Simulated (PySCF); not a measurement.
Here is a job for PySCF.
```python
from pyscf import gto, scf, mp

mol = gto.Mole()
mol.atom = '''
    C     3.000444    0.797597    0.665710
    C     2.045871   -0.275845    0.158005
    C     0.592722    0.077869    0.472804
    C    -0.359213   -0.990796   -0.035625
    O    -1.754664   -0.657624    0.318519
    C    -2.412810    0.182404   -0.375233
    O    -2.207495    0.845031   -1.351742
    H     2.909567    0.910949    1.743492
    H     4.028776    0.532297    0.433618
    H     2.779207    1.755238    0.200530
    H     2.293477   -1.233481    0.621048
    H     2.164284   -0.387380   -0.921734
    H     0.339606    1.031777    0.004304
    H     0.464880    0.186101    1.552047
    H    -0.182264   -1.955186    0.441156
    H    -0.302347   -1.086945   -1.122644
'''
mol.basis = '6-31g*'
mol.charge = 0
mol.spin = 1
mol.verbose = 4
mol.build()

mf = scf.UHF(mol)
mf.kernel()

pt = mp.MP2(mf, frozen=7)
pt.kernel()
print('E(MP2) = %.10f' % pt.e_tot)
```

Predict the nuclear repulsion energy from MP2/6-31G* in PySCF.

294.6263 Eh

What is the computed SCF-reference dipole moment (MP2/6-31G*)?

3.60 D

What SCF-reference <S^2> does MP2/6-31G* give?

0.761

Predict the MP2 correlation energy from MP2/6-31G*.

-0.9696 Eh

Predict the total energy from MP2/6-31G*.

-345.2295 Eh

What SCF-reference Mulliken (on the basis functions themselves) charges in atom order does MP2/6-31G* give?

C1 -0.49, C2 -0.33, C3 -0.35, C4 0.00, O5 -0.59, C6 0.66, O7 -0.52, H8 0.17, H9 0.17, H10 0.17, H11 0.16, H12 0.17, H13 0.20, H14 0.18, H15 0.20, H16 0.20

These values belong to the state on which the SCF converged, which isn't shown to be the lowest.
